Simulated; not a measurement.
Values are calculated unless marked as measured or tabulated.
All-electron atom: Mo+ in [Kr] 4d4 5s1 (not the ground configuration). Level of theory: scalar-relativistic Kohn-Sham, SCAN, spin-unpolarised, spherical densities, finite nucleus; meta-GGA in the generalised Kohn-Sham scheme; Fermi nuclear charge, rms radius 4.4091 fm (a radial shooting solver on a logarithmic mesh with Libxc functionals).

Radial electron density D(r) = 4 pi r^2 rho(r):

```
   r/bohr * D(r) (the largest magnitude, 65.4, reaches the edge; | marks zero)
 0.002456 |  *
 0.002836 |   *
 0.003276 |     *
 0.003783 |      *
 0.004369 |        *
 0.005046 |          *
 0.005781 |            *
 0.006676 |               *
  0.00771 |                  *
 0.008904 |                      *
  0.01028 |                          *
  0.01188 |                              *
  0.01372 |                                  *
  0.01584 |                                      *
  0.01829 |                                         *
  0.02113 |                                           *
   0.0244 |                                            *
  0.02818 |                                           *
  0.03254 |                                          *
  0.03758 |                                       *
   0.0434 |                                      *
  0.05013 |                                     *
  0.05789 |                                      *
  0.06686 |                                         *
  0.07721 |                                              *
  0.08917 |                                                   *
    0.103 |                                                      *
    0.118 |                                                      *
   0.1363 |                                                  *
   0.1574 |                                           *
   0.1817 |                                     *
   0.2099 |                                  *
   0.2424 |                                  *
   0.2799 |                                      *
   0.3233 |                                         *
   0.3734 |                                        *
   0.4312 |                                   *
    0.498 |                          *
   0.5751 |                 *
   0.6642 |           *
    0.767 |         *
   0.8858 |         *
    1.023 |         *
    1.181 |        *
    1.364 |      *
    1.576 |    *
     1.82 |   *
    2.102 | *
    2.408 |*
    2.781 |*
    3.212 |*
    3.709 *
    4.284 *
    4.947 *
    5.713 *
    6.598 *
     7.62 *
      8.8 *
```

D(r) has 4 maxima, at r = 0.0248, 0.109, 0.342, 0.999 bohr, and minima at 0.0497, 0.220, 0.844 bohr, inside which lie 2.04, 11.11, 29.29 electrons.

Run time: the run behind this took 0.16 s on one thread (processor not recorded).
